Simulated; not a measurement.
Species: Ts XXXVII. Configuration: [Xe] 4f14 5d(3/2: 4, 5/2: 5) 5f(5/2: 4, 7/2: 0) (not the ground configuration).

Calculated with a radial shooting solver on a logarithmic mesh with Libxc functionals: Dirac Kohn-Sham, PBE, spin-unpolarised, spherical densities, finite nucleus; Fermi nuclear charge, rms radius 6.13 fm (estimated from 0.836 A^(1/3) + 0.57 fm).

Energy parts (eV):
total: -1440257.58
kinetic: 2181275.55
electron-nucleus: -4011493.52
Hartree: 409632.77
exchange-correlation: -19672.38

Orbitals (lengths in bohr, moments of r in powers of bohr; r(90%) holds 90 % of the orbital's charge):
orbital,occ.,eigenvalue (eV),<1/r>,r(90%),small-component weight
1s1/2,2,-217321.8,209.5,0.0173,2.31e-01
2s1/2,2,-46056.26,57.21,0.0600,5.77e-02
2p1/2,2,-45149.40,58.87,0.0499,5.89e-02
2p3/2,4,-31121.10,30.32,0.0692,4.27e-02
3s1/2,2,-13284.56,19.73,0.147,2.04e-02
3p1/2,2,-12792.47,20.02,0.139,2.06e-02
3p3/2,4,-9368.724,12.45,0.174,1.58e-02
3d3/2,4,-8551.430,12.34,0.153,1.57e-02
3d5/2,6,-8002.398,11.34,0.162,1.47e-02
4s1/2,2,-4644.573,8.350,0.302,8.09e-03
4p1/2,2,-4392.539,8.349,0.299,8.07e-03
4p3/2,4,-3392.293,5.789,0.361,6.22e-03
4d3/2,4,-2990.959,5.625,0.356,5.99e-03
4d5/2,6,-2836.971,5.265,0.371,5.63e-03
4f5/2,6,-2315.502,5.066,0.349,5.28e-03
4f7/2,8,-2269.002,4.932,0.356,5.13e-03
5s1/2,2,-1999.151,3.964,0.568,3.31e-03
5p1/2,2,-1880.167,3.899,0.575,3.23e-03
5p3/2,4,-1559.585,2.946,0.675,2.56e-03
5d3/2,4,-1378.694,2.794,0.700,2.37e-03
5d5/2,5,-1330.537,2.658,0.724,2.25e-03
5f5/2,4,-1107.862,2.445,0.763,1.96e-03
5f7/2,0,-1094.571,2.399,0.773,1.91e-03

The highest occupied level is 5f5/2 at -1107.9 eV. The electron density at the nucleus is 5.546e+07 e/bohr^3.

Run time: the run behind this needed 0.2 s (wall time) on one thread (processor not recorded).
